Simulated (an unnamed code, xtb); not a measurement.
**Relative energy of two structures of CHClSi2**

We compare I, `[Si]=C=[SiH]Cl`, a singlet, with II, a singlet given by its coordinates. Both are isolated molecules in the gas phase, relaxed with r2SCAN-D4/def2-SVP.

I (Å):

| atom | x (Å) | y (Å) | z (Å) |
| --- | --- | --- | --- |
| C | -3.2866 | 0.1430 | -0.9605 |
| Cl | -0.3624 | -1.2936 | -0.2336 |
| Si | -4.2435 | 1.3146 | -1.7020 |
| Si | -2.4055 | -1.0715 | -0.1771 |
| H | -2.9198 | -2.1722 | 0.6723 |

II (Å):

```xyz
5

C     0.1357   -0.2232   -0.2632
Cl    2.6879   -0.7953    1.3436
Si   -1.2889    0.3421   -1.0429
Si    1.2149    0.6921    0.9661
H     0.5250   -1.2390   -0.4594
```

Close contacts (Å): C1–Si3 1.72, C1–Si4 1.87, Cl2–Si4 2.13, C1–H5 1.11.

Quicker runs give these differences E(II) − E(I): GFN2-xTB +0.283 eV; HF/STO-3G −2.244 eV (at GFN2-xTB geometries); r2SCAN-D4/def2-SVP//GFN2-xTB −0.236 eV.

Problem. Estimate which is lower in electronic energy at CCSD(T)/def2-TZVP, and by roughly how much.

Solution. The CCSD(T)/def2-TZVP calculation puts structure II lower, by 0.169 eV.

How the difference moves with the method:

```json
{"level": "GFN2-xTB", "geometry": "GFN2-xTB", "E(II) − E(I) (eV)": "+0.283", "departure from the last row (eV)": "+0.452", "job, with rough time for the two": "optimisation"}
{"level": "HF/STO-3G", "geometry": "GFN2-xTB", "E(II) − E(I) (eV)": "−2.244", "departure from the last row (eV)": "−2.075", "job, with rough time for the two": "single point, 0.42 s"}
{"level": "r2SCAN-D4/def2-SVP//GFN2-xTB", "geometry": "GFN2-xTB", "E(II) − E(I) (eV)": "−0.236", "departure from the last row (eV)": "−0.066", "job, with rough time for the two": "single point, 4.4 s"}
{"level": "r2SCAN-D4/def2-SVP", "geometry": "r2SCAN-D4/def2-SVP", "E(II) − E(I) (eV)": "−0.121", "departure from the last row (eV)": "+0.048", "job, with rough time for the two": "optimisation, 44 s"}
{"level": "HF/def2-TZVP", "geometry": "r2SCAN-D4/def2-SVP", "E(II) − E(I) (eV)": "−0.292", "departure from the last row (eV)": "−0.122", "job, with rough time for the two": "part of the CCSD(T) run"}
{"level": "MP2/def2-TZVP", "geometry": "r2SCAN-D4/def2-SVP", "E(II) − E(I) (eV)": "+0.019", "departure from the last row (eV)": "+0.188", "job, with rough time for the two": "part of the CCSD(T) run"}
{"level": "CCSD(T)/def2-TZVP", "geometry": "r2SCAN-D4/def2-SVP", "E(II) − E(I) (eV)": "−0.169", "departure from the last row (eV)": "", "job, with rough time for the two": "single point, 55 s"}
```

GFN2-xTB puts the two in the other order. MP2/def2-TZVP finds them nearly level. The largest departure from CCSD(T)/def2-TZVP is that of HF/STO-3G, 2.075 eV.

With harmonic frequencies from r2SCAN-D4/def2-SVP (ideal gas, rigid rotor, one conformer each, 298.15 K, 1 atm): the zero-point term adds +0.017 eV; ΔH is −0.149 and ΔG −0.153 eV.

The correlated steps freeze 16 core orbitals. Codes used: unnamed code, xtb 6.7.1; the last row on 1 thread of Arm Neoverse V1 on a shared host.

Wall times with 5 atoms in the input: unnamed code (10 runs), 0.2 to 66 s each. They ran on one thread of Arm Neoverse V1. The times give a sense of scale. The machines were shared, so the times are rough. The unnamed code was a development build.
